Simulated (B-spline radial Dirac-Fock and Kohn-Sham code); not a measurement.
In the model described below, an N1 (4s) vacancy in atomic bohrium, configuration [Rn] 5f14 6d5 7s2 (predicted ground configuration), lives for 0.046 fs, which corresponds to a natural width of 14.4 eV. Out of 1000 such holes, about 1.8 decay by emitting a photon, 944 by a Coster-Kronig transition that moves the hole within the N shell, and the rest by ordinary Auger emission. The strongest X-ray line is N1-N3 at 792.0 eV, with 59 % of the radiative rate. The strongest electron group is N1-N2O7 near 172 eV, with 12 % of the non-radiative rate. The Coster-Kronig yields by final subshell (the deeper hole where both stay in the shell) are N2 0.283, N3 0.276, N4 0.074, N5 0.100, N6 0.110, N7 0.101. Independent-particle models tend to overestimate Coster-Kronig rates.

Method: independent-particle rates on relativistic LDA orbitals of the hole state (multipoles up to L = 3, Coulomb Auger matrix elements, transition energies from Dirac-Fock). Computed with a radial B-spline solver.
